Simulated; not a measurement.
Molecule: C₂Si, charge 0, multiplicity 1. 
Structure (B3LYP-D3(BJ)/def2-TZVP minimum search):
SMILES: [C]1[C][Si]1
```xyz
3

Si    -0.0008    -0.0239    -0.7996
C      0.6312     0.0263     0.9323
C     -0.6292     0.0295     0.9335
```

Basis-set convergence of Hartree-Fock and MP2 correlation energies (hartree) with the program. Conventions: valence correlation only, UHF/UKS for unpaired electrons, spin-orbit terms neglected. Non-relativistic.

In all three basis sets the restricted Hartree-Fock reference is not the lowest determinant (it is unstable towards a spin-broken UHF solution); the HF and MP2 values are those of the restricted solution. 

| basis | functions | E(HF) | E(corr, MP2) |
|---|---|---|---|
| aug-cc-pV(D+d)Z | 78 | -364.51214 | -0.31816 |
| aug-cc-pV(T+d)Z | 147 | -364.53745 | -0.37805 |
| aug-cc-pV(Q+d)Z | 249 | -364.54397 | -0.39973 |

Task: Extrapolate the correlation energy of the two largest sets (X = 3 and 4) as X^-3.

Result: E(corr) = (64·(-0.39973) - 27·(-0.37805))/37 = -0.4156 Eh, an estimate of the basis-set limit. The largest set recovers 96.2 % of it.
